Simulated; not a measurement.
Reaction (redistribution): `[NH2][Al]([NH2])[SiH2][SiH3]` + `BC(=C)O` → `BC(=C)[SiH2][SiH3]` + `[NH2][Al]([NH2])[OH]`

Calculated with an electronic-structure code (gas phase, PBE0-D4/def2-TZVP geometries, no zero-point term in ΔE). CBS: MP2 limit from def2 TZ/QZ plus the TZ coupled-cluster correction, frozen cores. This one scheme is used for every species. Functionals use def2-TZVPP. B3LYP here is the variant with VWN-RPA as its local correlation; programs differ in this. One conformer a species, not always the lowest.

```csv
level,ΔE (kJ/mol),difference from CCSD(T)/CBS
PBE-D4,-129.0,40.8
r2SCAN-D4,-151.0,18.8
PBE0-D4,-141.6,28.2
B3LYP-D4,-159.0,10.8
ωB97X-V,-156.9,12.9
ωB97M-V,-164.8,5.0
B2PLYP,-166.2,3.6
PBE,-126.4,43.4
r2SCAN,-150.4,19.4
PBE0,-139.4,30.4
B3LYP,-154.7,15.1
HF/def2-TZVPP,-181.0,-11.2
MP2/def2-TZVPP,-182.0,-12.2
SCS-MP2/def2-TZVPP,-180.1,-10.3
CCSD/def2-TZVPP,-169.5,0.3
CCSD(T)/def2-TZVPP,-165.2,4.6
HF/def2-QZVPP,-183.1,-13.3
MP2/def2-QZVPP,-185.3,-15.5
SCS-MP2/def2-QZVPP,-183.6,-13.8
HF/CBS(def2),-183.4,-13.6
MP2/CBS(def2),-186.6,-16.8
CCSD/CBS(def2),-174.1,-4.3
CCSD(T)/CBS,-169.8,0
```

Largest T1 diagnostic among the species: 0.013.

From PBE to PBE0 (25 % exact exchange), in def2-TZVPP and without D4, ΔE moves by −13.0 kJ/mol. The D4 term adds −4.3 kJ/mol with B3LYP and −2.1 kJ/mol with PBE0; it sums over pairs of atoms, weighted by their polarisabilities, and B3LYP, whose exchange is more repulsive, gets the larger term.

CCSD(T)/CBS has its own doubt, a few kJ/mol and more with outer-core shells, so smaller differences from it don't rank the levels.

Wall-clock times of runs on species here (9 to 14 atoms): PBE-D4/def2-TZVPP single point (4 runs), 2.1 to 13 s each on 2 to 4 threads; CCSD(T)/def2-TZVPP single point (4 runs), 38 s to 17 min each on 2 to 4 threads, plus one NVIDIA H100 GPU for one of the runs. They ran on various Arm Neoverse and Intel Xeon processors (where recorded). Some hosts and some GPUs were shared, so the times are rough. The program was a development build.
